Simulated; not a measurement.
Values are calculated unless marked as measured or tabulated.
The cerium ion Ce55+, 3 electrons, occupied as [He] 2s1 (the NIST ground configuration). Level of theory: non-relativistic Kohn-Sham, TPSS, spin-unpolarised, spherical densities, point nucleus; meta-GGA in the generalised Kohn-Sham scheme; relativity is left out, which matters for an element this heavy; without spin polarisation the odd electron is poorly described (a radial shooting solver on a logarithmic mesh with Libxc functionals).

Normalised radial functions P(r) = r R(r), r in bohr:

| r | 1s | 2s |
|---|---|---|
| 0.001071 | 0.8839 | 0.3062 |
| 0.001329 | 1.0807 | 0.3742 |
| 0.00165 | 1.3165 | 0.4557 |
| 0.002048 | 1.5967 | 0.5523 |
| 0.002541 | 1.9257 | 0.6655 |
| 0.003154 | 2.3066 | 0.7959 |
| 0.003883 | 2.7224 | 0.9372 |
| 0.004819 | 3.2004 | 1.0975 |
| 0.005981 | 3.7135 | 1.2658 |
| 0.007423 | 4.2396 | 1.4310 |
| 0.009213 | 4.7440 | 1.5757 |
| 0.01143 | 5.1779 | 1.6744 |
| 0.01419 | 5.4797 | 1.6923 |
| 0.01761 | 5.5814 | 1.5868 |
| 0.02186 | 5.4216 | 1.3123 |
| 0.02713 | 4.9657 | 0.8307 |
| 0.03367 | 4.2283 | 0.1286 |
| 0.04179 | 3.2894 | -0.7591 |
| 0.05145 | 2.3242 | -1.6934 |
| 0.06386 | 1.4151 | -2.5770 |
| 0.07925 | 0.7267 | -3.1604 |
| 0.09836 | 0.3024 | -3.2625 |
| 0.1221 | 0.0967 | -2.8401 |
| 0.1515 | 0.0223 | -2.0493 |
| 0.188 | 0.0034 | -1.1899 |
| 0.2334 | 0.0003 | -0.5324 |
| 0.2896 | 0.0000 | -0.1734 |
| 0.3595 | 0.0000 | -0.0383 |
| 0.4461 | 0.0000 | -0.0052 |
| 0.5537 | 0.0000 | -0.0004 |
| 0.6872 | 0.0000 | 0.0000 |

1s: eigenvalue -44136 eV, 0 radial nodes, <r> = 0.0260 bohr, 90 % of the charge inside 0.0463 bohr. 2s: eigenvalue -10712.2 eV, 1 radial node at r = 0.0348 bohr, <r> = 0.106 bohr, 90 % of the charge inside 0.161 bohr.

Empty levels of this run are not shown, since the potential may be unsettled where no density lies.

The run behind this took 0.13 s of wall time on one thread of Arm Neoverse V2. The host was shared with other jobs, which can slow a run.
